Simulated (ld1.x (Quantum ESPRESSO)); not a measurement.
**Cd PAW: all-electron and pseudo phase curves**

| Quantity | Value |
| --- | --- |
| Element | Cd |
| Generator | ld1.x (Quantum ESPRESSO) 7.5 |
| Type | PAW |
| Functional | LDA (PZ) |
| Relativity | scalar-relativistic |
| Frozen core | [Ar] 3d10 |
| Valence charge | 20 |
| Reference configuration | 4s2 4p6 4d10 5s0 5p0 (charge +2) |
| Partial waves | 4s (bound): rcut 1.15, rcutus 1.25 bohr; 5s (bound, empty): rcut 1.15, rcutus 1.25 bohr; 4p (bound): rcut 1.45, rcutus 1.65 bohr; 5p (bound, empty): rcut 1.45, rcutus 1.65 bohr; 4d (bound): rcut 1.70, rcutus 2.15 bohr; 4d channel at -1.4 Ry: rcut 1.70, rcutus 2.15 bohr |
| Local potential | all-electron potential smoothed inside 1.55 bohr (lloc = -1) |
| Core correction | Bessel-smoothed model core inside 0.92 bohr |
| Augmentation charge | PSQ, inside the norm-conserving radii |

The phase is arctan(r·u′/u) with u = r·R(r), unwrapped; energies in Ry, scanned from -11 to 5 Ry. A pole is an energy at which the radial function vanishes at the test radius. The pseudo phase is shifted by a multiple of π to meet the all-electron one at the reference energy, and phase errors are pseudo minus all-electron; the curves can meet again beyond the range given. Levels narrower than the energy grid can be missing from the lists of poles.

```
channel  radius (bohr)  reference energy (Ry)  poles, all-electron       poles, pseudo  unbroken range about the reference energy with phases within 0.05 rad  phase error 1 Ry above the reference energy (rad)
      p           2.36                  -1.08          -6.28, 2.51  -6.27, -5.87, 0.89                                                           -5.3 to -0.6                                             -0.095
      d           2.36                  -2.26                -1.99         -1.99, 2.09                                                              below 0.1                                             -0.000
```

The ghost test of this file was not conclusive. Its overlap operator is not positive definite in a basis up to 400 Ry (lowest eigenvalue s -11.15, p -2.55), so the file is unfit for use: the generalised eigenproblem breaks down once the basis is large enough, and its test numbers describe a broken file.

Phases in the p channel:

```json
{"E (Ry)": "-11.00", "all-electron": "1.429", "pseudo": "4.571"}
{"E (Ry)": "-10.76", "all-electron": "1.427", "pseudo": "4.569"}
{"E (Ry)": "-10.52", "all-electron": "1.425", "pseudo": "4.568"}
{"E (Ry)": "-10.28", "all-electron": "1.422", "pseudo": "4.566"}
{"E (Ry)": "-10.04", "all-electron": "1.420", "pseudo": "4.563"}
{"E (Ry)": "-9.80", "all-electron": "1.417", "pseudo": "4.561"}
{"E (Ry)": "-9.56", "all-electron": "1.415", "pseudo": "4.559"}
{"E (Ry)": "-9.32", "all-electron": "1.412", "pseudo": "4.556"}
{"E (Ry)": "-9.08", "all-electron": "1.409", "pseudo": "4.554"}
{"E (Ry)": "-8.84", "all-electron": "1.406", "pseudo": "4.551"}
{"E (Ry)": "-8.60", "all-electron": "1.402", "pseudo": "4.548"}
{"E (Ry)": "-8.36", "all-electron": "1.399", "pseudo": "4.545"}
{"E (Ry)": "-8.12", "all-electron": "1.395", "pseudo": "4.542"}
{"E (Ry)": "-7.88", "all-electron": "1.390", "pseudo": "4.538"}
{"E (Ry)": "-7.64", "all-electron": "1.384", "pseudo": "4.535"}
{"E (Ry)": "-7.40", "all-electron": "1.378", "pseudo": "4.530"}
{"E (Ry)": "-7.16", "all-electron": "1.369", "pseudo": "4.525"}
{"E (Ry)": "-6.92", "all-electron": "1.357", "pseudo": "4.518"}
{"E (Ry)": "-6.68", "all-electron": "1.331", "pseudo": "4.502"}
{"E (Ry)": "-6.44", "all-electron": "1.181", "pseudo": "4.395"}
{"E (Ry)": "-6.20", "all-electron": "-1.673", "pseudo": "1.508"}
{"E (Ry)": "-5.96", "all-electron": "-1.737", "pseudo": "-1.542"}
{"E (Ry)": "-5.72", "all-electron": "-1.758", "pseudo": "-1.925"}
{"E (Ry)": "-5.48", "all-electron": "-1.772", "pseudo": "-1.840"}
{"E (Ry)": "-5.24", "all-electron": "-1.783", "pseudo": "-1.829"}
{"E (Ry)": "-5.00", "all-electron": "-1.793", "pseudo": "-1.829"}
{"E (Ry)": "-4.76", "all-electron": "-1.804", "pseudo": "-1.835"}
{"E (Ry)": "-4.52", "all-electron": "-1.815", "pseudo": "-1.842"}
{"E (Ry)": "-4.28", "all-electron": "-1.827", "pseudo": "-1.852"}
{"E (Ry)": "-4.04", "all-electron": "-1.840", "pseudo": "-1.864"}
{"E (Ry)": "-3.80", "all-electron": "-1.855", "pseudo": "-1.878"}
{"E (Ry)": "-3.56", "all-electron": "-1.872", "pseudo": "-1.894"}
{"E (Ry)": "-3.32", "all-electron": "-1.892", "pseudo": "-1.914"}
{"E (Ry)": "-3.08", "all-electron": "-1.916", "pseudo": "-1.937"}
{"E (Ry)": "-2.84", "all-electron": "-1.944", "pseudo": "-1.964"}
{"E (Ry)": "-2.60", "all-electron": "-1.979", "pseudo": "-1.998"}
{"E (Ry)": "-2.36", "all-electron": "-2.023", "pseudo": "-2.041"}
{"E (Ry)": "-2.12", "all-electron": "-2.079", "pseudo": "-2.097"}
{"E (Ry)": "-1.88", "all-electron": "-2.156", "pseudo": "-2.171"}
{"E (Ry)": "-1.64", "all-electron": "-2.265", "pseudo": "-2.276"}
{"E (Ry)": "-1.40", "all-electron": "-2.424", "pseudo": "-2.430"}
{"E (Ry)": "-1.16", "all-electron": "-2.667", "pseudo": "-2.667"}
{"E (Ry)": "-0.92", "all-electron": "-3.022", "pseudo": "-3.026"}
{"E (Ry)": "-0.68", "all-electron": "-3.447", "pseudo": "-3.475"}
{"E (Ry)": "-0.44", "all-electron": "-3.818", "pseudo": "-3.880"}
{"E (Ry)": "-0.20", "all-electron": "-4.077", "pseudo": "-4.162"}
{"E (Ry)": "0.04", "all-electron": "-4.247", "pseudo": "-4.350"}
{"E (Ry)": "0.28", "all-electron": "-4.363", "pseudo": "-4.482"}
{"E (Ry)": "0.52", "all-electron": "-4.444", "pseudo": "-4.583"}
{"E (Ry)": "0.76", "all-electron": "-4.505", "pseudo": "-4.668"}
{"E (Ry)": "1.00", "all-electron": "-4.552", "pseudo": "-4.749"}
{"E (Ry)": "1.24", "all-electron": "-4.589", "pseudo": "-4.836"}
{"E (Ry)": "1.48", "all-electron": "-4.620", "pseudo": "-4.945"}
{"E (Ry)": "1.72", "all-electron": "-4.646", "pseudo": "-5.106"}
{"E (Ry)": "1.96", "all-electron": "-4.669", "pseudo": "-5.396"}
{"E (Ry)": "2.20", "all-electron": "-4.689", "pseudo": "-5.971"}
{"E (Ry)": "2.44", "all-electron": "-4.707", "pseudo": "-6.707"}
{"E (Ry)": "2.68", "all-electron": "-4.724", "pseudo": "-7.144"}
{"E (Ry)": "2.92", "all-electron": "-4.739", "pseudo": "-7.359"}
{"E (Ry)": "3.16", "all-electron": "-4.755", "pseudo": "-7.479"}
{"E (Ry)": "3.40", "all-electron": "-4.769", "pseudo": "-7.555"}
{"E (Ry)": "3.64", "all-electron": "-4.784", "pseudo": "-7.608"}
{"E (Ry)": "3.88", "all-electron": "-4.798", "pseudo": "-7.648"}
{"E (Ry)": "4.12", "all-electron": "-4.813", "pseudo": "-7.679"}
{"E (Ry)": "4.36", "all-electron": "-4.829", "pseudo": "-7.704"}
{"E (Ry)": "4.60", "all-electron": "-4.845", "pseudo": "-7.724"}
{"E (Ry)": "4.84", "all-electron": "-4.864", "pseudo": "-7.742"}
```

Time and hardware: the calculation behind this needed 1.1 s of wall time on one thread (processor not recorded).
